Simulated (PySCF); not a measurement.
Isomers of C5H9BO2, mass 112.070 u with the commonest isotopes. The calculation used PySCF, PBE0-D3(BJ)/def2-SVP geometry optimisation, gas phase. One conformer each, none proved a minimum here; rigid rotors.

Task: Order these by out-of-plane moment Σ m c² = (Ia + Ib − Ic)/2, smallest first.
A. `[CH2:1]=[C:2]([CH3:3])/[CH:4]=[CH:5]/[B:6]([OH:7])[OH:8]` with C1–C2–C4–C5 -179°, C5–B6–O7–H 1°, C5–B6–O8–H 180°
B. `[CH3:1][B:2]([CH3:3])[C@H:4]1[CH2:5][O:6][C:7]1=[O:8]` with C1–B2–C4–C5 -160°
C. BMe2(malonaldehydate) (`CB1(C)OC=CC=O->1`)

Result: A (1.68 u·Å²), B (21.25 u·Å²), C (63.42 u·Å²).

Task: Order these by rotational constant A, largest first.
A. `[CH2:1]=[C:2]([CH3:3])/[CH:4]=[CH:5]/[B:6]([OH:7])[OH:8]` with C1–C2–C4–C5 -179°, C5–B6–O7–H 1°, C5–B6–O8–H 180°
B. BMe2(malonaldehydate), `CB1(C)OC=CC=O->1`
C. `[CH3:1][B:2]([CH3:3])[C@H:4]1[CH2:5][O:6][C:7]1=[O:8]` with C1–B2–C4–C5 -160°

Result: A (4694 MHz), B (3180 MHz), C (2988 MHz).

Task: Order these by rotational constant B, largest first.
A. BMe2(malonaldehydate) (`CB1(C)OC=CC=O->1`)
B. `[CH2:1]=[C:2]([CH3:3])/[CH:4]=[CH:5]/[B:6]([OH:7])[OH:8]` with C1–C2–C4–C5 -179°, C5–B6–O7–H 1°, C5–B6–O8–H 180°
C. `[CH3:1][B:2]([CH3:3])[C@H:4]1[CH2:5][O:6][C:7]1=[O:8]` with C1–B2–C4–C5 -160°

Result: A (1862 MHz), C (1665 MHz), B (909.9 MHz).

| SMILES | point group | Ia (u·Å²) | Ib (u·Å²) | Ic (u·Å²) | κ | μa (D) | μb (D) | μc (D) |
| --- | --- | --- | --- | --- | --- | --- | --- | --- |
| C=C(C)/C=C/B(O)O | near Cs | 107.67 | 555.42 | 659.73 | -0.93 | 0.97 | 1.05 | 0.06 |
| CB(C)[C@H]1COC1=O | C1 | 169.13 | 303.47 | 430.10 | -0.46 | 2.84 | 2.60 | 1.53 |
| CB1(C)OC=CC=O->1 | near Cs | 158.93 | 271.36 | 303.44 | -0.74 | 3.87 | 0.00 | 0.03 |

Time and hardware: 3 timed runs behind this (PBE0-D3(BJ)/def2-SVP geometry optimisation; inputs of 17 atoms) needed 44 s to 2.8 min of wall time each, on one thread of Arm Neoverse V1 or Intel Xeon 6975P-C (where recorded). Some hosts were shared with other jobs, which can slow a run.
